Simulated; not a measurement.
Results of a calculation; reference values are marked as such.
Species: the tantalum ion Ta3+. Configuration: [Xe] 4f14 5d2. Code: a radial shooting solver on a logarithmic mesh with Libxc functionals. Model: Dirac Kohn-Sham, BLYP, spin-unpolarised, spherical densities, finite nucleus; open shells are shared between the two j in proportion to 2j + 1; Fermi nuclear charge, rms radius 5.3507 fm.

Unscreened Slater integrals over Kohn-Sham orbitals (eV). Large and small components are both included.

integral,value
"F0(5d5/2,5d5/2)",13.117
"F2(5d5/2,5d5/2)",6.8363
"F4(5d5/2,5d5/2)",4.5083
"F0(5d5/2,5d3/2)",13.283
"F2(5d5/2,5d3/2)",6.9163
"G2(5d5/2,5d3/2)",6.9108
"G4(5d5/2,5d3/2)",4.5576
"F0(5d5/2,4f7/2)",16.898
"F2(5d5/2,4f7/2)",3.9004
"F4(5d5/2,4f7/2)",1.8392
"G1(5d5/2,4f7/2)",1.5965
"G3(5d5/2,4f7/2)",1.3504
"G5(5d5/2,4f7/2)",1.0417
"F0(5d5/2,4f5/2)",16.925
"F2(5d5/2,4f5/2)",3.8386
"F4(5d5/2,4f5/2)",1.7966
"G1(5d5/2,4f5/2)",1.5244
"G3(5d5/2,4f5/2)",1.3026
"G5(5d5/2,4f5/2)",1.0078
"F0(5d3/2,5d3/2)",13.457
"F2(5d3/2,5d3/2)",7.0077
"F0(5d3/2,4f7/2)",17.302
"F2(5d3/2,4f7/2)",4.1072
"G3(5d3/2,4f7/2)",1.4538
"G5(5d3/2,4f7/2)",1.1181
"F0(5d3/2,4f5/2)",17.330
"F2(5d3/2,4f5/2)",4.0433
"G1(5d3/2,4f5/2)",1.6637
"G3(5d3/2,4f5/2)",1.4057
"F0(4f7/2,4f7/2)",39.235
"F2(4f7/2,4f7/2)",18.765
"F4(4f7/2,4f7/2)",11.797
"F6(4f7/2,4f7/2)",8.4939
"F0(4f7/2,4f5/2)",39.546
"F2(4f7/2,4f5/2)",18.922
"F4(4f7/2,4f5/2)",11.898
"G2(4f7/2,4f5/2)",18.854
"G4(4f7/2,4f5/2)",11.857
"G6(4f7/2,4f5/2)",8.5383
"F0(4f5/2,4f5/2)",39.864
"F2(4f5/2,4f5/2)",19.087
"F4(4f5/2,4f5/2)",12.004

Cost: the calculation behind this took 0.19 s on one thread (processor not recorded).
